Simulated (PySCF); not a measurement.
MSe for M along the halogens

CCSD(T) with triple-zeta basis sets in PySCF, for the lowest determinant that a PBE0 search found; no spin–orbit coupling. De refers to high-spin ground-configuration atoms.

```
 M       basis  reference, frozen orbitals  state (unpaired electrons)  Re (Å)  ωe (cm⁻¹)  De (eV)
 F  def2-TZVPP                     UHF, 10               doublet (π ↑)   1.743        696     3.21
Br  def2-TZVPP                     UHF, 18               doublet (π ↑)   2.281        323     2.26
 I  def2-TZVPP                     UHF, 13               doublet (π ↑)   2.463        266     2.02
At  def2-TZVPP                     UHF, 13               doublet (π ↑)   2.555        237     1.91
```

Problem. The row for M = Cl is missing. Estimate Re, ωe and De as the mean of the rows for F and Br, and compare with the calculation.

Solution. The means are 2.012 Å, 510 cm⁻¹ and 2.73 eV. UHF-CCSD(T) in def2-TZVPP gives SeCl as a doublet (π ↑) with Re = 2.137 Å, ωe = 444 cm⁻¹, De = 2.52 eV, so the estimate is off by -12.5 pm, +15 % and +0.22 eV.

Correlated steps freeze the inner cores (10 to 18 orbitals); shallow outer-core shells are correlated. These are scalar-relativistic numbers at best; spin–orbit coupling would shift them, the dissociation energy most. States were picked by a PBE0 search and need not be the measured ground states.
